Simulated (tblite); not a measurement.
Species: C6H10O3Si.
Cartesian coordinates in Å at the GFN2-xTB level; atoms count from 1:
```xyz
20
C6H10O3Si angstrom
O     -3.3606    0.0841    1.1489
C     -2.2566    0.4705    1.4125
C     -1.0732    0.4471    0.4886
C     -1.4321   -0.0042   -0.9302
Si     0.2016   -0.6007   -1.6960
C      1.1089   -0.6453    0.0108
C      2.0598    0.4920    0.0556
O      1.8492    1.5814    0.5264
O      3.2257    0.1939   -0.5499
C     -0.0047   -0.5085    1.0477
H     -2.0167    0.8722    2.4180
H     -0.6356    1.4505    0.4744
H     -1.9136    0.8038   -1.4783
H     -2.1650   -0.8105   -0.8639
H      0.8203    0.3488   -2.6212
H      0.1651   -1.9478   -2.2650
H      1.6760   -1.5654    0.1397
H      3.8126    0.9659   -0.5381
H      0.3887   -0.1296    1.9928
H     -0.4550   -1.4875    1.2242
```

Level: GFN2-xTB in tblite, geometry and Hessian alike; calculated harmonic values, unscaled, isolated species. This tight-binding method is rough: wavenumbers can miss measured ones by several per cent, in bad cases by 10 to 20. Modes of hydrogen on silicon can be 10 to 20 % off. One conformer, not necessarily the lowest.

Harmonic wavenumbers (cm⁻¹): 47.2, 51.3, 75.8, 97.7, 147.4, 213.3, 249.8, 311.0, 350.6, 420.1, 457.3, 503.2, 525.2, 572.8, 625.3, 640.7, 662.3, 674.9, 750.1, 773.6, 784.3, 805.6, 839.8, 870.1, 928.4, 984.5, 1013.2, 1046.4, 1085.9, 1100.4, 1133.2, 1140.0, 1180.2, 1200.8, 1219.2, 1246.8, 1288.9, 1313.4, 1324.4, 1377.2, 1467.5, 1475.7, 1769.9, 1786.4, 2275.2, 2282.7, 2748.3, 2943.1, 2974.7, 2981.2, 2985.3, 2998.1, 3016.1, 3453.5.

A = 2136, B = 744.5, C = 619.2 MHz; mass 158.040 u (most abundant isotopes); point group C1, symmetry number 1.

Q: Zero-point energy?

A: Half the sum of the wavenumbers: 32595 cm⁻¹ = 389.92 kJ/mol.

Q: Give the ideal-gas entropy at 400 K and 1 bar in the rigid-rotor, harmonic-oscillator model (classical rotation).

A: Translation 178.11, rotation 129.89, vibration 188.47: S = 496.5 J/(mol K).

Q: And Cp and H(400 K) − H(0)?

A: Cp = 226.00 J/(mol K), of which vibrations give 192.74 (their classical limit is 54 R = 449.0); H(400 K) − H(0) = 51.99 kJ/mol without the zero-point energy, 38.69 from vibrations.

Q: How do the functions run with temperature in this model?

A: 
```json
{"T (K)": "100", "S (J/(mol K))": "306.1", "Cp (J/(mol K))": "82.3", "H − H(0) (kJ/mol)": "5.86", "G − H(0) (kJ/mol)": "-24.76", "ln q(vib)": "2.28"}
{"T (K)": "200", "S (J/(mol K))": "376.7", "Cp (J/(mol K))": "128.1", "H − H(0) (kJ/mol)": "16.30", "G − H(0) (kJ/mol)": "-59.04", "ln q(vib)": "5.23"}
{"T (K)": "300", "S (J/(mol K))": "438.3", "Cp (J/(mol K))": "179.2", "H − H(0) (kJ/mol)": "31.67", "G − H(0) (kJ/mol)": "-99.83", "ln q(vib)": "8.13"}
{"T (K)": "500", "S (J/(mol K))": "551.2", "Cp (J/(mol K))": "264.7", "H − H(0) (kJ/mol)": "76.60", "G − H(0) (kJ/mol)": "-199.01", "ln q(vib)": "13.93"}
{"T (K)": "800", "S (J/(mol K))": "694.2", "Cp (J/(mol K))": "342.3", "H − H(0) (kJ/mol)": "168.79", "G − H(0) (kJ/mol)": "-386.59", "ln q(vib)": "22.30"}
{"T (K)": "1000", "S (J/(mol K))": "774.3", "Cp (J/(mol K))": "374.6", "H − H(0) (kJ/mol)": "240.66", "G − H(0) (kJ/mol)": "-533.62", "ln q(vib)": "27.47"}
```

q(vib) and H(0) count from the zero-point level.

Q: Blend soft modes into free rotors: weight 1/[1 + (100 cm⁻¹/ν̃)⁴] for the oscillator and the rest for a rotor with moment μB/(μ + B), μ = h/(8π²ν), B = 10⁻⁴⁴ kg m². What vibrational entropy results?

A: 170.01 J/(mol K) in place of 188.47, which changes −T·S at 400 K by +7.38 kJ/mol.

Q: What must be added to the electronic energy to get the Gibbs energy at 400 K and 1 bar?

A: ZPE + [H(400 K) − H(0)] − T·S = 389.92 + 51.99 − 198.59 = 243.32 kJ/mol.

Q: Which modes carry the vibrational entropy at 400 K?

A: 47.2 cm⁻¹: 23.07; 51.3 cm⁻¹: 22.38; 75.8 cm⁻¹: 19.15; 97.7 cm⁻¹: 17.05; 147.4 cm⁻¹: 13.69; 213.3 cm⁻¹: 10.72 J/(mol K); the other 48 give 82.43 together.

Hindered rotation and anharmonicity are outside this model. Other conformers, if any are populated, would add a mixing term that is left out. The structure is chiral; the term R ln 2 for an equal mix with its mirror image is left out.

Time: 1.5 s. Hardware: one thread, Arm Neoverse N1 (aarch64), no GPU (shared host). The figure is for the frequency step alone.
